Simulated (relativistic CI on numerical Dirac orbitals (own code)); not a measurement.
## Crystal-field levels of Fm3+, 5f11

Calculated by Dirac-Coulomb-Breit CI, separate exchange-only KLI orbitals for each configuration, model QED, valence Slater integrals scaled by 0.8, one configuration in a parametric crystal field (own radial code).

Field parameters in Wybourne normalisation. The field is a parameter set, without covalency.

S is read from ⟨S²⟩ = S(S + 1).

Levels (cm⁻¹, degeneracy): 0 (2), 27 (2), 85 (2), 382 (2), 442 (2), 799 (2), 835 (2), 911 (2), 8909 (2), 9102 (2), 9208 (2), 9378 (2).

(1) Which field gives this pattern?
A. D3d, B20 = 3740, B40 = 2170, B43 = 2330, B60 = -290, B63 = 1040, B66 = 170 cm⁻¹
B. D3d, B20 = 1760, B40 = -600, B43 = 3630, B60 = -340, B63 = 350, B66 = 10 cm⁻¹
C. D3d, B20 = -2680, B40 = -300, B43 = 1540, B60 = -250, B63 = 1460, B66 = 920 cm⁻¹
D. D3d, B20 = -1910, B40 = -3320, B43 = -1660, B60 = 560, B63 = -310, B66 = 1470 cm⁻¹

Results:

(1) B. D3d, B20 = 1760, B40 = -600, B43 = 3630, B60 = -340, B63 = 350, B66 = 10 cm⁻¹, ground level with S = 1.41.
